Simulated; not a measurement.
Complexes of V with 2 d electrons: PBE-D4/def2-TZVP single points on relaxed structures, gas phase. HOMO and LUMO are taken over both spins. Singlets are spin-restricted. The spins of the ions were chosen, not always searched. Names give formal oxidation states. The structures are stationary points that may keep the symmetry of their start. Remarks come from the PBE and PBE0 runs and from stability tests at other levels; not every state was tested.

```json
{"species": "VCl3", "atoms": "4", "state": "triplet; oxidised ion doublet", "geometry": "r2SCAN-D4/def2-SVP", "HOMO (eV)": "-5.63", "LUMO (eV)": "-5.26", "gap (eV)": "0.37", "vertical IE (eV)": "8.78", "point group (within 0.1 Å)": "C2v", "remarks": "–"}
{"species": "[V(NH3)4(mal)]+ (C3H14N4O4V⁺)", "atoms": "26", "state": "triplet; oxidised ion doublet", "geometry": "PBE-D4/def2-SVP", "HOMO (eV)": "-8.05", "LUMO (eV)": "-7.38", "gap (eV)": "0.66", "vertical IE (eV)": "10.97", "point group (within 0.1 Å)": "–", "remarks": "spin-contaminated (⟨S²⟩ up to 0.92) (+2 doublet)"}
{"species": "cis-[VBr2(NH3)4]+ (VBr2N4H12⁺)", "atoms": "19", "state": "triplet; oxidised ion doublet", "geometry": "r2SCAN-D4/def2-SVP", "HOMO (eV)": "-8.19", "LUMO (eV)": "-7.72", "gap (eV)": "0.47", "vertical IE (eV)": "11.03", "point group (within 0.1 Å)": "–", "remarks": "spin-contaminated (⟨S²⟩ up to 0.83) (+2 doublet)"}
{"species": "V(NH2)3 (VN3H6)", "atoms": "10", "state": "triplet; oxidised ion doublet", "geometry": "PBE-D4/def2-SVP", "HOMO (eV)": "-3.49", "LUMO (eV)": "-2.08", "gap (eV)": "1.41", "vertical IE (eV)": "6.77", "point group (within 0.1 Å)": "Cs", "remarks": "spin-contaminated (⟨S²⟩ up to 0.85) (+1 doublet)"}
{"species": "VF3", "atoms": "4", "state": "triplet; oxidised ion doublet", "geometry": "r2SCAN-D4/def2-TZVP", "HOMO (eV)": "-5.48", "LUMO (eV)": "-4.99", "gap (eV)": "0.49", "vertical IE (eV)": "9.74", "point group (within 0.1 Å)": "C2v", "remarks": "–"}
```

The gap (eV) runs from 0.37 (VCl3) to 1.41 (V(NH2)3). The vertical IE (eV) runs from 6.77 (V(NH2)3) to 11.03 (cis-[VBr2(NH3)4]+).

Run times: 22 of the runs behind this (inputs of 4 to 26 atoms) took 0.85 s to 2 min of wall time each (median 8 s), on 2 to 4 threads of various AMD EPYC and Intel Xeon processors, plus one NVIDIA H100 GPU for 5 of the runs. Of these: PBE-D4/def2-TZVP single point (12 runs, 4 to 26 atoms), 0.85 to 20 s each on 2 to 4 threads, plus one NVIDIA H100 GPU for 3 of the runs; r2SCAN-D4/def2-SVP relaxation (2 runs, 4 to 19 atoms), 82 to 88 s each on 2 to 4 threads. The times give a sense of scale, and aren't a controlled comparison. The hosts and some GPUs were shared, so the times are rough. The program was a development build.
